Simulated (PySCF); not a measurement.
Species: C4H12Si.
SMILES: `CC(C)(C)[SiH3]`

The closed-shell ground state was solved at several levels (PySCF, density fitting, gas phase, non-relativistic). Geometry: PBE0-D3(BJ)/def2-SVP; no solvent, vibrations or thermal averaging.

| level | basis functions | total energy (Eh) | HOMO (eV) | LUMO (eV) | gap (eV) | dipole (D) |
| --- | --- | --- | --- | --- | --- | --- |
| PBE0/pcSseg-1 | 152 | -448.7819 | -7.94 | 0.81 | 8.75 | 0.81 |
| KT2/pcSseg-2 | 355 | -454.5248 | -6.78 | -0.49 | 6.29 | 0.80 |

Q: Estimate the row for PBE0/def2-SVPD, a basis of 200 functions; the other rows only guide the guess.

A: Total energy -448.6201 Eh, HOMO -7.89 eV, LUMO 0.43 eV, gap 8.32 eV, dipole 0.80 D.

Q: Over all these levels, which gives the widest orbital gap and which the narrowest?

A: PBE0/pcSseg-1 (global hybrid, 25 % exact exchange) has the widest, 8.75 eV, and KT2/pcSseg-2 (GGA) the narrowest, 6.29 eV. Functional and basis both differ between the two, so the spread mixes both effects.

Q: How far do the dipole and the HOMO energy spread over the levels?

A: The dipole runs from 0.80 to 0.81 D (mean 0.80 D) and the HOMO from -7.94 to -6.78 eV.

Wall time of the runs with 17 atoms in the input: PBE0/pcSseg-1 NMR shielding, 24 s; TDDFT PBE0/def2-SVPD, 34 s; KT2/pcSseg-2 NMR shielding, 1.9 min. They ran on one thread (processor not recorded). Each time covers all that its run computed.
